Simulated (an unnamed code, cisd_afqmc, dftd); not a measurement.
Species: BH₂, charge 0, doublet. BH2 (SMILES [BH2], doublet).
B3LYP-D3(BJ)/def2-TZVP minimum from the unnamed code:
```
B
H 1 1.1869
H 1 1.1869 2 129.56
```
Charge 0, spin multiplicity 2.

Wanted: enthalpy of formation at 298 K (by atomisation, with harmonic B3LYP-D3(BJ) thermal terms and the atoms' measured values of the G2/97 table; no spin-orbit terms), in kcal/mol. Open shells are spin-unrestricted; no spin-orbit coupling. Cores are frozen in correlated methods. Rows without X2C or -DK are non-relativistic. AFQMC is phaseless with a CISD trial state; ± is one standard error, without the phaseless bias. Outlying blocks are dropped, and bars are widened where a walk drifts. Over all cases where full CI ran beside it in this data, AFQMC minus full CI had a median of +0.1 mEh and passed +0.4 mEh in a tenth of the cases. CBS(X,Y): correlation extrapolated as X^-3, Hartree-Fock from the larger set (Q,5: extrapolated as (X+1)exp(-9√X)). A bracket is a step between two methods taken in the basis named. Functionals run without relativity, which enters their misses. Double hybrids freeze cores in their MP2 part. 'core' is core correlation in cc-pwCVTZ, 'X2C' scalar relativity in cc-pVTZ-DK, both at CCSD(T). Full CI freezes restricted core orbitals, also for open shells; the composite that ends in it estimates full CI at the basis-set limit. Where a partner has so few electrons that a lower coupled-cluster level is exact, that level stands in.

| level | program | enthalpy of formation at 298 K (kcal/mol) | error against the last row |
|---|---|---|---|
| B3LYP-D4/def2-TZVPD | unnamed code + dftd4 | 73.8 | -4.9 |
| PBE0-D4/def2-TZVPD | unnamed code + dftd4 | 76.4 | -2.3 |
| B2GP-PLYP/def2-TZVPD | unnamed code | 77.8 | -0.9 |
| MP2/cc-pV5Z | unnamed code | 78.7 | 0.0 |
| CCSDT(Q)/cc-pVDZ | unnamed code | 90.3 | 11.6 |
| CCSDTQ/cc-pVDZ | unnamed code | 90.3 | 11.6 |
| AFQMC/CISD/aug-cc-pVDZ | cisd_afqmc | 89.1 ± 0.1 | 10.4 |
| AFQMC/CISD/cc-pVTZ | cisd_afqmc | 82.0 ± 0.1 | 3.3 |
| FCI/aug-cc-pVDZ | unnamed code | 89.2 | 10.5 |
| CCSD(T)/CBS(cc-pVQZ,cc-pV5Z) + [CCSDT(Q) - CCSD(T)]/cc-pVQZ + [CCSDTQ - CCSDT(Q)]/cc-pVTZ + core + X2C | unnamed code | 78.7 | 0.0 |
| CCSD(T)/CBS(cc-pVQZ,cc-pV5Z) + [CCSDT(Q) - CCSD(T)]/cc-pVQZ + [FCI - CCSDT(Q)]/cc-pVTZ + core + X2C | unnamed code | 78.7 | 0.0 |
